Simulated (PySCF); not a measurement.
## Excitation energies in several basis sets

Species: CH7B2P.
SMILES: `BCBP`

TDDFT with PBE0 (PySCF), vertical singlets, core orbitals frozen in the response, spherical d and f functions. Geometry: PBE0-D3(BJ)/def2-SVP, one conformer, isolated molecule.

| basis | functions | diffuse | S1 (eV) | S2 (eV) | S3 (eV) | S4 (eV) | S5 (eV) | LUMO (eV) | α (au) |
| --- | --- | --- | --- | --- | --- | --- | --- | --- | --- |
| 6-31G* | 74 | no | 4.57 | 5.53 | 5.89 | 6.02 | 6.24 | -1.78 | 60.5 |
| 6-31+G* | 90 | yes | 4.47 | 5.46 | 5.78 | 5.88 | 6.07 | -2.00 | 67.4 |
| def2-SVP | 95 | no | 4.48 | 5.41 | 5.79 | 5.91 | 6.11 | -1.96 | 62.7 |
| def2-SVPD | 140 | yes | 4.43 | 5.39 | 5.74 | 5.86 | 6.03 | -2.05 | 72.3 |
| aug-cc-pVDZ | 159 | yes | 4.43 | 5.38 | 5.72 | 5.84 | 6.00 | -2.04 | 73.7 |
| def2-TZVP | 172 | no | 4.43 | 5.40 | 5.74 | 5.85 | 6.02 | -2.04 | 69.8 |
| def2-TZVPD | 217 | yes | 4.41 | 5.39 | 5.72 | 5.83 | 5.99 | -2.06 | 73.5 |

Question: How much do these states and the polarisability depend on the basis?

Answer: States are compared by their number. Against the largest diffuse basis here (def2-TZVPD, itself not a converged limit), sets without diffuse functions differ by up to 0.16 eV in S1 and 0.24 eV in S5; the smaller diffuse sets differ by up to 0.05 and 0.08 eV. State by state, the largest deviation of a set without diffuse functions is S1 0.16, S2 0.14, S3 0.17, S4 0.19, S5 0.24 eV. The same number needn't mean the same state in each row. Against def2-TZVPD the polarisability deviates by -18% in 6-31G*, -8% in 6-31+G*, -15% in def2-SVP, -2% in def2-SVPD, 0% in aug-cc-pVDZ, -5% in def2-TZVP. A single + in a Pople set puts diffuse functions on heavy atoms only.

Wall time of the runs with 11 atoms in the input: TDDFT PBE0/6-31G*, 4.8 s; TDDFT PBE0/def2-SVP, 6.1 s; TDDFT PBE0/6-31+G*, 6.4 s; TDDFT PBE0/aug-cc-pVDZ, 13 s; TDDFT PBE0/def2-TZVP, 14 s; TDDFT PBE0/def2-TZVPD, 21 s; TDDFT PBE0/def2-SVPD, 33 s. They ran on one thread of Arm Neoverse V1 or Arm Neoverse V2. Each time covers all that its run computed. The hosts were shared, so the times are rough.
